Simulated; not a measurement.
Molecular dynamics of GaH₃O

Input:

```yaml
crystal:
  periodic: [false, false, false]
  atoms:
    - { symbol: Ga, position_ang: [-0.963361, 0.470599, -0.011483] }
    - { symbol: O, position_ang: [0.974211, -0.135479, -0.390032] }
    - { symbol: H, position_ang: [-0.193713, -0.374378, -1.212313] }
    - { symbol: H, position_ang: [-1.204065, 0.919783, 1.516863] }
    - { symbol: H, position_ang: [1.386927, -0.880525, 0.096965] }
basis:
  gaussian: { orbitals: def2-TZVP }
hamiltonian:
  xc: blyp
  dispersion: d4
md:
  timestep: 0.5
  n_steps: 200
  ensemble: nve
  temperature: 300.0
  initial_velocities: maxwell_boltzmann
  seed: 3538
```

Launched with:

```bash
$ dft run input.yaml --threads 2 --pin off --max-ram 3072MiB --backend cpu --events-out ev --progress --plain --runs-dir out
```

It starts at the highest image of a converged band. Of that band: Neighbouring images differ by up to 1.5 eV, so the band resolves the path poorly. A vibrational analysis at the climbing image gives one clearly imaginary mode, 1259i cm⁻¹: a first-order saddle point.

Output, in part (step lines, the closing report, with atoms numbered from 0):

```
md step     0: t =     0.00 fs  T =   300.0 K  F+E_penalty+E_count = -54474.58852557 eV  E_kin = 0.116334 eV  conserved = -54474.47219157 eV  (30 SCF iters)
md step     1: t =     0.50 fs  T =   298.2 K  F+E_penalty+E_count = -54474.58780520 eV  E_kin = 0.115617 eV  conserved = -54474.47218830 eV  (31 SCF iters)
md step     2: t =     1.00 fs  T =   293.0 K  F+E_penalty+E_count = -54474.58577133 eV  E_kin = 0.113610 eV  conserved = -54474.47216161 eV  (31 SCF iters)
md step     3: t =     1.50 fs  T =   285.6 K  F+E_penalty+E_count = -54474.58287697 eV  E_kin = 0.110757 eV  conserved = -54474.47212029 eV  (31 SCF iters)
md step     4: t =     2.00 fs  T =   277.8 K  F+E_penalty+E_count = -54474.57979929 eV  E_kin = 0.107722 eV  conserved = -54474.47207688 eV  (31 SCF iters)
md step     5: t =     2.50 fs  T =   271.3 K  F+E_penalty+E_count = -54474.57724215 eV  E_kin = 0.105200 eV  conserved = -54474.47204264 eV  (31 SCF iters)
md step     6: t =     3.00 fs  T =   267.5 K  F+E_penalty+E_count = -54474.57575453 eV  E_kin = 0.103730 eV  conserved = -54474.47202465 eV  (31 SCF iters)
md step     7: t =     3.50 fs  T =   267.2 K  F+E_penalty+E_count = -54474.57561961 eV  E_kin = 0.103596 eV  conserved = -54474.47202350 eV  (31 SCF iters)
[... lines left out ...]
Total energy: -54475.89444084 eV, -2001.9521956135 hartree
Atom 0 at    -0.876886     0.445161    -0.073516 Å, force    -4.561988     2.247761     1.154133 eV/Å
Atom 1 at     0.683708    -0.070032    -0.064951 Å, force     5.704500    -2.037848     0.170105 eV/Å
Atom 2 at    -1.686302    -0.210983    -1.290711 Å, force    -0.324658     0.419953     0.415837 eV/Å
Atom 3 at    -0.731792     1.424424     1.374990 Å, force    -0.824474    -0.669368    -1.497034 eV/Å
Atom 4 at     1.036642    -0.827817    -0.551676 Å, force     0.006619     0.039503    -0.243040 eV/Å
Dipole moment:    -0.123622    -0.204829    -0.226983 e Å
```

The steps, from the saved trajectory:

```csv
time (fs),T (K),potential energy less start (eV),conserved less start (meV/atom)
0.0,300,0.000,0.00
3.0,267,0.013,0.03
6.0,312,-0.005,0.04
9.0,568,-0.103,0.06
12.0,1210,-0.352,0.11
15.0,2475,-0.844,-0.01
18.0,3762,-1.344,-0.24
21.0,4039,-1.451,-0.17
24.0,3677,-1.310,-0.09
27.0,3259,-1.148,-0.06
30.0,2996,-1.046,-0.05
33.0,2880,-1.001,-0.10
36.0,2653,-0.914,-0.20
39.0,2224,-0.745,0.13
42.0,2839,-0.986,-0.30
45.0,2843,-0.987,-0.10
48.0,2841,-0.985,-0.02
51.0,3402,-1.203,-0.11
54.0,4054,-1.457,-0.14
57.0,4217,-1.520,-0.26
60.0,3588,-1.275,-0.08
63.0,2865,-0.995,-0.10
66.0,2114,-0.703,0.06
69.0,2156,-0.720,-0.03
72.0,2438,-0.830,-0.20
75.0,1901,-0.621,-0.04
78.0,1498,-0.465,-0.05
81.0,1417,-0.433,-0.04
84.0,1530,-0.477,0.10
87.0,2662,-0.916,0.04
90.0,4435,-1.604,-0.15
93.0,5442,-1.996,-0.42
96.0,4795,-1.743,-0.07
99.0,4075,-1.465,-0.29
```

All steps were run. The conserved energy stayed within 0.42 meV per atom of its start (net change -0.22 meV per atom), so the integration is sound. The system heated up, since it started high on the potential surface and ran downhill. A run of 0.1 ps of so small a system gives no equilibrium averages. The orbitals stay closed-shell, which can raise the energy where a bond breaks towards radicals; this wasn't checked here.

The step under study would form O2–H3 and break Ga1–O2, Ga1–H3. These pairs go: O2–H3 1.45 → 2.67 Å, Ga1–O2 2.07 → 1.64 Å, Ga1–H3 1.66 → 1.60 Å. In the last frame they stand as before the step (other bonds may differ from the relaxed reactants and products). It ends as one piece, GaH3O. Pairs count as bonded within 1.25 times the sum of covalent radii (0.12 Å more for H–H).

Last frame:

```xyz
5
Properties=species:S:1:pos:R:3
Ga -0.877 0.445 -0.073
O 0.684 -0.070 -0.065
H -1.686 -0.211 -1.291
H -0.732 1.424 1.375
H 1.037 -0.828 -0.552
```

The run took 5.1 min on 2 threads of Arm Neoverse N1 (shared host), peak memory 0.14 GiB.
